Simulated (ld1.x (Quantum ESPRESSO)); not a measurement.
At ultrasoft: all-electron and pseudo phase curves

```
Element                 : At (Z = 85)
Generator               : ld1.x (Quantum ESPRESSO) 7.5
Type                    : ultrasoft
Functional              : PBEsol
Relativity              : fully relativistic
Frozen core             : [Xe] 4f14
Valence charge          : 17
Reference configuration : 5d10 6s2 6p4 (charge +1)
Partial waves           : 6s (bound): rcut 1.40, rcutus 1.70 bohr; 6s channel at 0.5 Ry: rcut 1.40, rcutus 1.70 bohr; 6p (bound): rcut 1.85, rcutus 2.50 bohr; 6p channel at 0.1 Ry: rcut 1.85, rcutus 2.50 bohr; 5d (bound): rcut 1.75, rcutus 2.20 bohr; 5d channel at -1.4 Ry: rcut 1.75, rcutus 2.20 bohr; 5f channel at 0.5 Ry: rcut 1.55, rcutus 1.95 bohr
Local potential         : all-electron potential smoothed inside 2.35 bohr (lloc = -2)
Core correction         : a·sin(br)/r model core, default radius (core density twice the valence density)
Augmentation charge     : built from norm-conserving waves at rcut, not smoothed further
```

Open shells are filled in proportion to 2j + 1 (rel_dist='average').

The phase is arctan(r·u′/u) with u = r·R(r), unwrapped; energies in Ry, scanned from -6 to 5 Ry. A pole is an energy at which the radial function vanishes at the test radius. The pseudo phase is shifted by a multiple of π to meet the all-electron one at the reference energy, and phase errors are pseudo minus all-electron; the curves can meet again beyond the range given. Levels narrower than the energy grid can be missing from the lists of poles.

| channel | radius (bohr) | reference energy (Ry) | poles, all-electron | poles, pseudo | unbroken range about the reference energy with phases within 0.05 rad | phase error 1 Ry above the reference energy (rad) |
| --- | --- | --- | --- | --- | --- | --- |
| s | 2.69 | -2.04 | -1.35 | -1.35 | the whole range | +0.000 |
| p1/2 | 2.69 | -1.25 | -0.12 | -0.12 | below 2.9 | -0.000 |
| p3/2 | 2.69 | -1.00 | 0.58 | 0.58 | below 3.8 | -0.000 |
| d3/2 | 2.69 | -3.72 | -3.69, 2.92 | -3.69, 1.06 | -3.7 to -1.6 | +0.018 |
| d5/2 | 2.69 | -3.44 | -3.39, 3.11 | -3.39, -0.03 | -3.5 to -1.5 | +0.022 |
| f5/2 | 2.69 | 0.50 | 1.48 | 1.52 | below 2.5 | +0.011 |
| f7/2 | 2.69 | 0.50 | 1.52 | 1.55 | below 2.6 | +0.010 |

A Bessel basis up to 400 Ry misses an occupied level by 0.36 Ry, so cutoffs and ghosts were not judged.

Phases in the f5/2 channel:

```tsv
E (Ry)	all-electron	pseudo
-6.00	1.421	1.421
-5.48	1.414	1.414
-4.96	1.406	1.406
-4.44	1.397	1.397
-3.92	1.386	1.386
-3.40	1.373	1.373
-2.88	1.356	1.357
-2.36	1.335	1.336
-1.84	1.306	1.306
-1.32	1.262	1.263
-0.80	1.187	1.188
-0.28	1.019	1.022
0.24	0.365	0.368
0.76	-1.119	-1.117
1.28	-1.503	-1.496
1.80	-1.654	-1.638
2.32	-1.775	-1.740
2.84	-1.946	-1.856
3.36	-2.385	-2.053
3.88	-3.655	-2.569
4.40	-4.297	-3.684
4.92	-4.492	-4.242
```

The calculation behind this needed 2.3 s of wall time on one thread (processor not recorded).
